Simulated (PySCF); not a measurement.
C2H3AlBrCl (SMILES C=[CH][Al]([Cl])[Br]), singlet, at a GFN2-xTB geometry (such geometries of metal compounds can be far from the true shape). Base run: HF/6-31G, polarisability (PySCF).

Input for PySCF:
```python
from pyscf import gto, scf
from pyscf.prop import polarizability

mol = gto.Mole()
mol.atom = '''
    Al    0.431108    0.122013   -0.533880
    Cl    1.493457    1.816522   -0.841883
    Br   -0.905282   -0.026991    1.286794
    C     0.442295   -1.467628   -1.699161
    C    -0.296181   -2.537074   -1.406647
    H     1.052832   -1.497668   -2.601872
    H    -0.314532   -3.426162   -2.022882
    H    -0.923312   -2.570311   -0.525735
'''
mol.basis = '6-31g'
mol.charge = 0
mol.spin = 0
mol.verbose = 4
mol.build()

mf = scf.RHF(mol)
mf.kernel()
alpha = mf.Polarizability().polarizability()[2, 2]
print('alpha_zz =', alpha)
```

Variants of this job, named by their change:

| change | alpha_zz (bohr³) | basis functions | core-seconds (rough) |
|---|---|---|---|
| base | 54.62 | 77 | 3 |
| finite field (a.u.) = 2e-4; conv_tol = 1e-11 | 54.62 | 77 | 4 |
| finite field (a.u.) = 0.05; conv_tol = 1e-11 | 56.07 | 77 | 5 |
| functional = pbe | 64.02 | 77 | 20 |
| basis = cc-pVDZ | 59.58 | 106 | 7 |
| finite field (a.u.) = 0.001; conv_tol = 1e-6 | 54.62 | 77 | 4 |
| basis = STO-3G | ? | ? | 0.8 |
| finite field (a.u.) = 0.001; conv_tol = 1e-11 | 54.62 | 77 | 4 |
| finite field (a.u.) = 2e-4; conv_tol = 1e-6 | 54.90 | 77 | 2 |
| finite field (a.u.) = 0.02; conv_tol = 1e-11 | 54.83 | 77 | 3 |
| basis = 6-31G* | 57.96 | 102 | 9 |
| basis = def2-SVP | 56.39 | 111 | 9 |

Q: Some entries are withheld; supply them.

A: 
- basis = STO-3G, alpha_zz (bohr³): 27.43
- basis = STO-3G, basis functions: 49

Finite-field rows take the second difference of the energy in a field along z; a small field with loose convergence shows SCF noise divided by the square of the field, and a large one adds hyperpolarisability.
